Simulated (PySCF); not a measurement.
# The 26-electron isoelectronic series, non-relativistic

All values are computed (PySCF 2.14, energy differences of UHF-based or UKS calculations, no spin-orbit coupling). Each ion has its own even-tempered basis scaled to its charge (16s10p7d4f3g for the first); frozen: [Ne]. Ionisation energies in eV.

| ion | configuration | UHF | LDA | PBE | PBE0 | r2SCAN | MP2 (outer shells) | NIST (with spin-orbit, Breit and QED) |
| --- | --- | --- | --- | --- | --- | --- | --- | --- |
| Pb⁵⁶⁺ | [Ar] 3d8 (3F) | 5724.3 | 5723.9 | 5724.0 | 5724.7 | 5726.2 | 5725.7 | 5703 ± 5 (t) |
| Po⁵⁸⁺ | [Ar] 3d8 (3F) | 6105.5 | 6104.9 | 6105.0 | 6105.7 | 6107.3 | 6106.8 | 6084 ± 6 (t) |
| Rn⁶⁰⁺ | [Ar] 3d8 (3F) | 6498.8 | 6498.1 | 6498.2 | 6499.0 | 6500.6 | 6500.1 | 6476 ± 10 (t) |
| Ra⁶²⁺ | [Ar] 3d8 (3F) | 6904.1 | 6903.2 | 6903.5 | 6904.2 | 6905.9 | 6905.4 | 6881 ± 15 (t) |
| Th⁶⁴⁺ | [Ar] 3d8 (3F) | 7321.6 | 7320.6 | 7320.9 | 7321.7 | 7323.4 | 7323.0 | 7299 ± 24 (t) |
| Pa⁶⁵⁺ | [Ar] 3d8 (3F) | 7535.0 | 7533.9 | 7534.2 | 7535.0 | 7536.8 | 7536.3 | 7510 ± 30 (t) |
| U⁶⁶⁺ | [Ar] 3d8 (3F) | 7751.1 | 7750.0 | 7750.3 | 7751.1 | 7752.9 | 7752.5 | 7730 ± 40 (t) |
| Pu⁶⁸⁺ | [Ar] 3d8 (3F) | 8192.8 | 8191.6 | 8191.9 | 8192.8 | 8194.6 | 8194.2 | 8170 ± 50 (t) |
| Cm⁷⁰⁺ | [Ar] 3d8 (3F) | 8646.8 | 8645.4 | 8645.7 | 8646.6 | 8648.5 | 8648.1 | 8620 ± 60 (t) |
| Cf⁷²⁺ | [Ar] 3d8 (3F) | 9112.5 | 9111.0 | 9111.4 | 9112.3 | 9114.3 | 9113.8 | 9090 ± 70 (t) |

Each ion has its own basis, so a series isn't perfectly smooth.

NIST values marked (s) are semi-empirical, (t) theoretical. Open shells are high-spin determinants of the terms that Hund's rules give; for the heavier ions, far from LS coupling, these are not the ground levels.

All relativistic terms are absent from the calculated values; where these lie close to NIST, scalar and spin-orbit shifts of opposite sign can cancel.
